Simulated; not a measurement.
Born–Oppenheimer molecular dynamics of ClH3Sn (5 atoms, charge 0, multiplicity 1). It starts at the highest image of a converged band, a first-order saddle point between two minima.

Method: RKS PBE/def2-SVP.

| Item | Value |
| --- | --- |
| ensemble | NVE (velocity Verlet) |
| time step | 0.5 fs |
| steps asked | 200 |
| starting velocities drawn for | 300 K |
| seed | 2706 |

First frame:

```xyz
5
Properties=species:S:1:pos:R:3
Sn 0.252 0.000 -0.449
Cl 1.314 0.000 2.028
H 1.866 0.000 0.395
H -0.819 1.381 -0.352
H -0.819 -1.381 -0.352
```

(1) What does the run give?

(2) What happens to the structure?

(3) How do temperature and energy run in time?

Results:

(1) All steps were run.

| Property | Result |
| --- | --- |
| steps done | 200 |
| time covered | 100 fs |
| mean temperature over the second half | 2225 K |
| spread of the potential energy over the second half | 69.5 meV per atom |
| mean potential energy of the second half above the start | -149.3 meV per atom |

The conserved energy stayed within 0.16 meV per atom of its start (net change -0.11 meV per atom), so the integration is sound. The kinetic energy rose, since the run started high on the potential surface and went downhill. A run of 0.1 ps of so small a system gives no equilibrium averages. The orbitals stay closed-shell, which can raise the energy where a bond breaks towards radicals; this wasn't checked here.

(2) Between its relaxed ends the band would form Cl2–H3 and break Sn1–H3. These pairs go: Cl2–H3 1.72 → 3.36 Å, Sn1–H3 1.82 → 1.76 Å. In the last frame they stand as before the step (other bonds may differ from the relaxed reactants and products). It ends as one piece, ClH3Sn. Pairs count as bonded within 1.25 times the sum of covalent radii (0.12 Å more for H–H). This is one draw of velocities; another would differ in detail.

(3) 
```
time (fs)  T (K)  potential energy less start (eV)  conserved less start (meV/atom)
        0    300                             0.000                             0.00
        8    352                            -0.020                             0.04
       16   1569                            -0.492                             0.08
       24   3351                            -1.184                            -0.10
       32   2885                            -1.003                            -0.07
       40   1862                            -0.606                             0.05
       48   2008                            -0.663                            -0.06
       56   1480                            -0.457                             0.05
       64   2931                            -1.021                            -0.06
       72   3717                            -1.326                            -0.14
       80   1898                            -0.620                            -0.04
       88    902                            -0.233                             0.05
       96   2525                            -0.863                            -0.04
```

The run took 2.4 min on 1 thread of Intel(R) Xeon(R) Platinum 8488C (Sapphire Rapids), on a shared host, peak memory 0.11 GiB.
